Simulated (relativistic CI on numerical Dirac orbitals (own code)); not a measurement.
**Inner-shell lines of Ds84+**

These numbers are calculated, not measured: Dirac-Coulomb-Breit CI, orbitals from a KLI potential per configuration, a model potential for QED, valence Slater integrals scaled by 0.9 (own radial code, finite nucleus).

CI space (outside the closed core 1s2 2s2 3s2 3p6): 2p6 3d8, 2p5 3d9, 2p5 3d8 4s, 2p5 3d8 4d. Levels of other configurations are missing.

The table holds the strongest lines. The upper levels have an inner-shell vacancy. Auger decay, open to those above the ionisation limit, is not computed, and radiative decays to configurations outside the model are missing too. Absolute energies can be off by a few tenths of a per cent, and at this charge the scaling can make term splittings too narrow, so close lines can change order. LS names give the leading component, which can be well under half, for lower levels too. Brackets number the levels in order of energy.

```tsv
E (eV)	Upper	Lower	A (s⁻¹)	gA (s⁻¹)
20607.5	2p5 3d9 1D°_2 [11]	2p6 3d8 1D_2 [2]	7.01e+15	3.51e+16
20607.8	2p5 3d9 3F°_4 [10]	2p6 3d8 3F_4 [1]	3.00e+15	2.70e+16
20625.6	2p5 3d9 3F°_3 [15]	2p6 3d8 1G_4 [6]	7.63e+15	5.34e+16
20637.6	2p5 3d9 3D°_2 [14]	2p6 3d8 3F_3 [4]	6.64e+15	3.32e+16
20637.8	2p5 3d9 3P°_1 [16]	2p6 3d8 3P_2 [5]	6.30e+15	1.89e+16
20637.9	2p5 3d9 3D°_3 [12]	2p6 3d8 3F_4 [1]	1.12e+16	7.86e+16
26212.6	2p5 3d8 4d 1H°_5 [270]	2p6 3d8 1G_4 [6]	1.83e+15	2.02e+16
26215.3	2p5 3d8 4d 1G°_4 [272]	2p6 3d8 1G_4 [6]	2.47e+15	2.22e+16
26229.4	2p5 3d8 4d 3G°_3 [323]	2p6 3d8 3F_2 [8]	3.48e+15	2.43e+16
29903.4	2p5 3d9 3P°_2 [328]	2p6 3d8 3P_1 [7]	3.82e+15	1.91e+16
29909.8	2p5 3d9 3F°_3 [329]	2p6 3d8 1G_4 [6]	8.22e+15	5.76e+16
29913.3	2p5 3d9 3P°_2 [328]	2p6 3d8 3P_2 [5]	4.94e+15	2.47e+16
29924.4	2p5 3d9 3F°_2 [330]	2p6 3d8 3F_2 [8]	6.37e+15	3.18e+16
29928.6	2p5 3d9 3P°_2 [328]	2p6 3d8 3F_3 [4]	3.96e+15	1.98e+16
29929.4	2p5 3d9 3F°_3 [329]	2p6 3d8 3F_3 [4]	3.52e+15	2.47e+16
29944.1	2p5 3d9 3D°_1 [331]	2p6 3d8 3F_2 [8]	1.06e+16	3.19e+16
35754.9	2p5 3d8 4d 3G°_5 [370]	2p6 3d8 3F_4 [1]	2.45e+15	2.69e+16
35756.7	2p5 3d8 4d 3D°_3 [378]	2p6 3d8 1D_2 [2]	2.91e+15	2.04e+16
35756.8	2p5 3d8 4d 3F°_4 [371]	2p6 3d8 3F_4 [1]	2.81e+15	2.53e+16
35771.0	2p5 3d8 4d 3I°_5 [427]	2p6 3d8 1G_4 [6]	2.24e+15	2.47e+16
```

Time and hardware: the run behind this took 1.3 s of wall time on one thread (processor not recorded).
